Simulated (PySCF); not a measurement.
Isomers of C7H12P2.

All values: PBE0/pcSseg-1 (PySCF) at GFN2-xTB geometries, gas phase, one conformer each.

Question: Rank by HOMO–LUMO gap, lowest first.
A. `[CH3:1][c:2]1[cH:3][cH:4][cH:5][p:6]1[P:7]([CH3:8])[CH3:9]` with C5–P6–P7–C8 -76°
B. `[CH:1]#[C:2][CH2:3][P:4]([CH:5]=[CH2:6])[CH2:7][CH2:8][PH2:9]` with C2–C3–P4–C5 -54°, C3–P4–C5–C6 138°, C3–P4–C7–C8 69°, P4–C7–C8–P9 177°, C7–C8–P9–H -46° and 46°
C. `[CH:1]#[C:2][P:3]([CH:4]1[CH2:5][CH2:6]1)[P:7]([CH3:8])[CH3:9]` with C2–P3–C4–C5 -162°, C2–P3–P7–C8 177°
D. `[CH:1]#[C:2][CH2:3]/[P:4]=[P:5]/[C:6]([CH3:7])([CH3:8])[CH3:9]` with C2–C3–P4–P5 109°
E. `[CH2:1]=[CH:2]/[P:3]=[P:4]/[CH:5]1[CH2:6][CH2:7][CH2:8][CH2:9]1` with C1–C2–P3–P4 177°, P3–P4–C5–C6 -154°, P4–C5–C6–C7 -161°, C5–C6–C7–C8 27°, C6–C7–C8–C9 -2°, C7–C8–C9–C5 -23°
F. `[CH3:1][P:2]([CH3:3])[P:4]1[CH:5]=[CH:6][CH2:7][CH:8]=[CH:9]1` with C1–P2–P4–C5 180°, P2–P4–C5–C6 -130°, C5–C6–C7–C8 33°, C6–C7–C8–C9 -33°, P2–P4–C9–C8 130°

Answer: E (4.16 eV), D (4.36 eV), A (5.07 eV), F (5.73 eV), C (6.01 eV), B (6.33 eV).

Question: Rank by the lowest Hirshfeld charge on any atom, highest value first.
A. `[CH2:1]=[CH:2]/[P:3]=[P:4]/[CH:5]1[CH2:6][CH2:7][CH2:8][CH2:9]1` with C1–C2–P3–P4 177°, P3–P4–C5–C6 -154°, P4–C5–C6–C7 -161°, C5–C6–C7–C8 27°, C6–C7–C8–C9 -2°, C7–C8–C9–C5 -23°
B. `[CH:1]#[C:2][CH2:3][P:4]([CH:5]=[CH2:6])[CH2:7][CH2:8][PH2:9]` with C2–C3–P4–C5 -54°, C3–P4–C5–C6 138°, C3–P4–C7–C8 69°, P4–C7–C8–P9 177°, C7–C8–P9–H -46° and 46°
C. `[CH3:1][P:2]([CH3:3])[P:4]1[CH:5]=[CH:6][CH2:7][CH:8]=[CH:9]1` with C1–P2–P4–C5 180°, P2–P4–C5–C6 -130°, C5–C6–C7–C8 33°, C6–C7–C8–C9 -33°, P2–P4–C9–C8 130°

Answer: A (-0.108 e), B (-0.119 e), C (-0.169 e).

Question: Rank by the lowest IAO charge on any atom, lowest value first.
A. `[CH3:1][P:2]([CH3:3])[P:4]1[CH:5]=[CH:6][CH2:7][CH:8]=[CH:9]1` with C1–P2–P4–C5 180°, P2–P4–C5–C6 -130°, C5–C6–C7–C8 33°, C6–C7–C8–C9 -33°, P2–P4–C9–C8 130°
B. `[CH:1]#[C:2][CH2:3]/[P:4]=[P:5]/[C@H:6]([CH3:7])[CH2:8][CH3:9]` with C2–C3–P4–P5 -129°, P4–P5–C6–C7 62°, P5–C6–C8–C9 -60°
C. `[CH2:1]=[CH:2]/[P:3]=[P:4]/[CH:5]1[CH2:6][CH2:7][CH2:8][CH2:9]1` with C1–C2–P3–P4 177°, P3–P4–C5–C6 -154°, P4–C5–C6–C7 -161°, C5–C6–C7–C8 27°, C6–C7–C8–C9 -2°, C7–C8–C9–C5 -23°

Answer: A (-0.608 e), B (-0.439 e), C (-0.333 e).

All values together:

```tsv
SMILES	μ (D)	HOMO (eV)	LUMO (eV)	lowest IAO charge (e)	highest IAO charge (e)	lowest Hirshfeld charge (e)	highest Hirshfeld charge (e)
C=C/P=P/C1CCCC1	0.51	-6.70	-2.54	-0.333 (C)	+0.158 (H)	-0.108 (C)	+0.055 (P)
C#CCP(C=C)CCP	1.25	-6.61	-0.28	-0.453 (C)	+0.514 (P)	-0.119 (C)	+0.163 (P)
C#CC/P=P/C(C)(C)C	1.09	-6.95	-2.60	-0.439 (C)	+0.201 (H)	-0.126 (C)	+0.091 (H)
Cc1cccp1P(C)C	0.77	-6.27	-1.20	-0.610 (C)	+0.366 (P)	-0.172 (C)	+0.122 (P)
C#CC/P=P/[C@H](C)CC	1.19	-6.95	-2.60	-0.439 (C)	+0.201 (H)	-0.124 (C)	+0.091 (H)
CP(C)P1C=CCC=C1	0.18	-5.87	-0.14	-0.608 (C)	+0.344 (P)	-0.169 (C)	+0.104 (P)
C/C=C/P=P\C1CCC1	3.62	-6.54	-2.42	-0.426 (C)	+0.160 (H)	-0.117 (C)	+0.053 (H)
C#CP(C1CC1)P(C)C	0.69	-6.26	-0.25	-0.612 (C)	+0.375 (P)	-0.171 (C)	+0.143 (P)
```

Conformers: `[CH2:1]=[CH:2]/[P:3]=[P:4]/[CH:5]1[CH2:6][CH2:7][CH2:8][CH2:9]1` with C1–C2–P3–P4 177°, P3–P4–C5–C6 -154°, P4–C5–C6–C7 -161°, C5–C6–C7–C8 27°, C6–C7–C8–C9 -2°, C7–C8–C9–C5 -23°; `[CH:1]#[C:2][CH2:3][P:4]([CH:5]=[CH2:6])[CH2:7][CH2:8][PH2:9]` with C2–C3–P4–C5 -54°, C3–P4–C5–C6 138°, C3–P4–C7–C8 69°, P4–C7–C8–P9 177°, C7–C8–P9–H -46° and 46°; `[CH:1]#[C:2][CH2:3]/[P:4]=[P:5]/[C:6]([CH3:7])([CH3:8])[CH3:9]` with C2–C3–P4–P5 109°; `[CH3:1][c:2]1[cH:3][cH:4][cH:5][p:6]1[P:7]([CH3:8])[CH3:9]` with C5–P6–P7–C8 -76°; `[CH:1]#[C:2][CH2:3]/[P:4]=[P:5]/[C@H:6]([CH3:7])[CH2:8][CH3:9]` with C2–C3–P4–P5 -129°, P4–P5–C6–C7 62°, P5–C6–C8–C9 -60°; `[CH3:1][P:2]([CH3:3])[P:4]1[CH:5]=[CH:6][CH2:7][CH:8]=[CH:9]1` with C1–P2–P4–C5 180°, P2–P4–C5–C6 -130°, C5–C6–C7–C8 33°, C6–C7–C8–C9 -33°, P2–P4–C9–C8 130°; `[CH3:1]/[CH:2]=[CH:3]/[P:4]=[P:5]\[CH:6]1[CH2:7][CH2:8][CH2:9]1` with C2–C3–P4–P5 179°, P4–P5–C6–C7 76°, P5–C6–C7–C8 128°, C6–C7–C8–C9 -11°, C7–C8–C9–C6 11°, P5–C6–C9–C8 -130°; `[CH:1]#[C:2][P:3]([CH:4]1[CH2:5][CH2:6]1)[P:7]([CH3:8])[CH3:9]` with C2–P3–C4–C5 -162°, C2–P3–P7–C8 177°.

Run times: 8 timed runs behind this (PBE0/pcSseg-1 NMR shielding; inputs of 21 atoms) needed 37 s to 2.8 min of wall time each (median 78 s), on one thread of Arm Neoverse V1 (where recorded). Some hosts were shared with other jobs.
